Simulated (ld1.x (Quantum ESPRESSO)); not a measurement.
Transferability test, PAW potential for No

| Property | Result |
| --- | --- |
| Element | nobelium (No) |
| Generator | ld1.x (Quantum ESPRESSO) 7.5 |
| Type | PAW |
| Functional | PBE |
| Relativity | scalar-relativistic |
| Frozen core | [Xe] 4f14 5d10 5f13 |
| Valence charge | 11 |
| Reference configuration | 6s2 6p6 6d1 7s2 7p0 |
| Partial waves | 6s (bound): rcut 1.55, rcutus 1.85 bohr; 7s (bound): rcut 1.55, rcutus 1.85 bohr; 6p (bound): rcut 2.20, rcutus 2.35 bohr; 7p (bound, empty): rcut 2.20, rcutus 2.35 bohr; 6d (bound): rcut 2.15, rcutus 2.40 bohr; 6d channel at 0.55 Ry: rcut 2.15, rcutus 2.40 bohr |
| Local potential | all-electron potential smoothed inside 1.40 bohr (lloc = -1) |
| Core correction | a·sin(br)/r model core inside 0.90 bohr |
| Augmentation charge | BESSEL, radius 1.40 bohr |

Energies are relative to the spin-unpolarised reference configuration 6s2 6p6 6d1 7s2 7p0; without spin polarisation the order of configurations can differ from experiment. Not all tests gave a result: 1 of 7 tests not solved or not reliable. Left out of the table: 6s1 6p6 6d1 7s2 7p0 (solver errors, printed error -648 eV).

Its overlap operator is not positive definite in a basis up to 400 Ry (lowest eigenvalue s -0.52, p -0.15), so the file is unfit for use: the generalised eigenproblem breaks down once the basis is large enough, and its test numbers describe a broken file.

| valence configuration | charge | ΔE all-electron (eV) | error AE − PS (meV) |
| --- | --- | --- | --- |
| 6s2 6p6 6d1 7s1 7p0 | +1 | 7.857 | -9.6 |
| 6s2 6p6 6d1 7s0 7p0 | +2 | 21.845 | -47 |
| 6s2 6p6 6d0 7s0 7p0 | +3 | 40.839 | -213 |
| 6s2 6p6 6d1 7s1.5 7p0 | +0.5 | 3.212 | -2.7 |
| 6s2 6p6 6d1 7s1 7p1 | 0 | 4.157 | -5.2 |
| 6s2 6p6 6d0 7s2 7p0 | +1 | 4.580 | -20 |

Levels in the configuration 6s2 6p6 6d1 7s1.5 7p0:

| level | all-electron (eV) | pseudo (eV) |
| --- | --- | --- |
| 6s | -71.921 | -71.940 |
| 6p | -32.461 | -32.476 |
| 6d | -4.249 | -4.255 |
| 7s | -7.823 | -7.827 |

The ghost test of this file was not conclusive.

Time and hardware: the calculation behind this took 3 s of wall time on one thread (processor not recorded).
